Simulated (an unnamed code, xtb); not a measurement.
Bond length: GFN2-xTB against PBE0-D3(BJ) for 8 species with Si–H bonds (Å; each level at its own relaxed geometries; xtb for GFN2-xTB; the unnamed code for the rest; where no basis is named, def2-TZVP; DFT functionals carry a dispersion term only where D3 is named).

| species | quantity | GFN2-xTB |
|---|---|---|
| isotetrasilane (SMILES [SiH3][SiH]([SiH3])[SiH3]), singlet | mean Si–H bond | 1.467 |
| [Si(O)H]+, singlet | mean Si–H bond | 1.449 |
| C2H7FSi (SMILES CC[SiH2]F), singlet | mean Si–H bond | 1.456 |
| SiH2(Me)2 (SMILES C[SiH2]C), singlet | mean Si–H bond | 1.470 |
| BH(SiH3)2, singlet | mean Si–H bond | 1.473 |
| SiHF3, singlet | mean Si–H bond | 1.428 |
| C4H6Si (SMILES C1=C[SiH2]C=C1), singlet | mean Si–H bond | 1.464 |
| C2H9ClSi2 (SMILES C[C@@H]([SiH3])[SiH2]Cl), singlet | mean Si–H bond | 1.463 |

Predict the sign and size of the difference between GFN2-xTB and PBE0-D3(BJ) for these rows.

Over these rows GFN2-xTB lies above PBE0-D3(BJ) in 0 and below it in 8. Mean signed difference -0.026 Å (median -0.024), mean absolute 0.026 Å. Range: -0.036 ([Si(O)H]+, singlet) to -0.018 (BH(SiH3)2, singlet); nearest: BH(SiH3)2, singlet.

```json
[
 {"species": "[Si(O)H]+, singlet", "quantity": "mean Si–H bond", "GFN2-xTB": "1.449", "PBE0-D3(BJ)": "1.485", "GFN2-xTB − PBE0-D3(BJ)": "-0.036"},
 {"species": "SiHF3, singlet", "quantity": "mean Si–H bond", "GFN2-xTB": "1.428", "PBE0-D3(BJ)": "1.461", "GFN2-xTB − PBE0-D3(BJ)": "-0.034"},
 {"species": "C2H7FSi (SMILES CC[SiH2]F), singlet", "quantity": "mean Si–H bond", "GFN2-xTB": "1.456", "PBE0-D3(BJ)": "1.486", "GFN2-xTB − PBE0-D3(BJ)": "-0.030"},
 {"species": "C4H6Si (SMILES C1=C[SiH2]C=C1), singlet", "quantity": "mean Si–H bond", "GFN2-xTB": "1.464", "PBE0-D3(BJ)": "1.488", "GFN2-xTB − PBE0-D3(BJ)": "-0.025"},
 {"species": "C2H9ClSi2 (SMILES C[C@@H]([SiH3])[SiH2]Cl), singlet", "quantity": "mean Si–H bond", "GFN2-xTB": "1.463", "PBE0-D3(BJ)": "1.486", "GFN2-xTB − PBE0-D3(BJ)": "-0.023"},
 {"species": "SiH2(Me)2 (SMILES C[SiH2]C), singlet", "quantity": "mean Si–H bond", "GFN2-xTB": "1.470", "PBE0-D3(BJ)": "1.491", "GFN2-xTB − PBE0-D3(BJ)": "-0.022"},
 {"species": "isotetrasilane (SMILES [SiH3][SiH]([SiH3])[SiH3]), singlet", "quantity": "mean Si–H bond", "GFN2-xTB": "1.467", "PBE0-D3(BJ)": "1.488", "GFN2-xTB − PBE0-D3(BJ)": "-0.021"},
 {"species": "BH(SiH3)2, singlet", "quantity": "mean Si–H bond", "GFN2-xTB": "1.473", "PBE0-D3(BJ)": "1.491", "GFN2-xTB − PBE0-D3(BJ)": "-0.018"}
]
```

PBE0-D3(BJ) is itself an approximate functional, so these are differences between two approximations. How the rows were picked: each rests on the lowest structure that PBE0-D3(BJ) found for a species, here main-group singlets alone whose bonds of this kind lie within 0.06 Å of each other, and only if it has the bonds drawn (isomer and cluster sets apart). 15 such values of this class stand on points that pass the checks (modes over 15 cm⁻¹, clear bonding, no singlet with degenerate open orbitals and, where defined, T1 under 0.022 for singlets or 0.03 for open shells and <S²> within 0.1 of the pure value); species with a large T1 in CCSD(T) are not taken. For 8 of them GFN2-xTB reaches like points (same bonds, angles within 12°, torsions within 30°, angle sums at three-coordinate atoms within 8°) that pass too; the other 7 are left out, so the spread may be understated. All of them are shown. Differences are taken before rounding.
